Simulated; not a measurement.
**C3H8MgSn: where a starting geometry ends**

The starting geometry of this gas-phase singlet was optimised with GFN2-xTB.

```tsv
atom	x (Å)	y (Å)	z (Å)
C	0.4392	0.2295	-0.4768
C	-0.6912	0.5497	-1.4043
C	-1.8888	0.9888	-1.0225
Mg	-2.2411	-1.1253	0.0854
Sn	-2.6388	1.4365	1.0838
H	1.3802	0.5998	-0.8836
H	0.2803	0.6833	0.5037
H	0.5332	-0.8587	-0.3477
H	-0.4438	0.4413	-2.4636
H	-4.1880	0.4804	0.6543
H	-1.8584	-0.3979	1.7715
H	-2.5828	1.2211	-1.8348
H	-2.2884	-2.5271	-0.5894
```

Task: Predict what it relaxes into with PBE0-D3(BJ)/def2-SVP.

Result: A new bond forms, giving a structure with H10 bridging Sn5 and Mg4, H11 bridging Sn5 and Mg4, given below by its coordinates. Distances that change by over a tenth: Sn5–H11 (2.11 → 1.87 Å). Contacts that close: Mg4–H10 (2.59 → 2.06 Å).

The energy falls by 0.50 eV over 20 steps:

| step | E − E(last) (eV) |
| --- | --- |
| 1 | 0.497 |
| 3 | 0.084 |
| 5 | 0.034 |
| 7 | 0.009 |
| 9 | 0.003 |
| 12 | 0.000 |
| 14 | 0.000 |
| 16 | 0.000 |
| 18 | 0.000 |
| 20 | 0.000 |

Final geometry (Å):

```xyz
13

C     0.5110    0.2110   -0.4980
C    -0.6384    0.5619   -1.3836
C    -1.8816    0.9304   -1.0007
Mg   -2.5811   -1.0868    0.0646
Sn   -2.6827    1.5223    1.0647
H     1.3330    0.9311   -0.6482
H     0.2428    0.2203    0.5685
H     0.9223   -0.7802   -0.7525
H    -0.4107    0.5225   -2.4605
H    -4.0161    0.2776    0.6383
H    -1.8658   -0.0451    1.6803
H    -2.5594    1.1883   -1.8288
H    -2.5616   -2.7319   -0.3681
```

Frequencies at the end are all real (lowest 60 cm⁻¹). Atoms past krypton carry core potentials, without spin–orbit terms. Run with an electronic-structure code, 3.8 min on 2 threads of Intel(R) Xeon(R) Processor @ 2.50GHz (Skylake/Cascade Lake) (shared host).
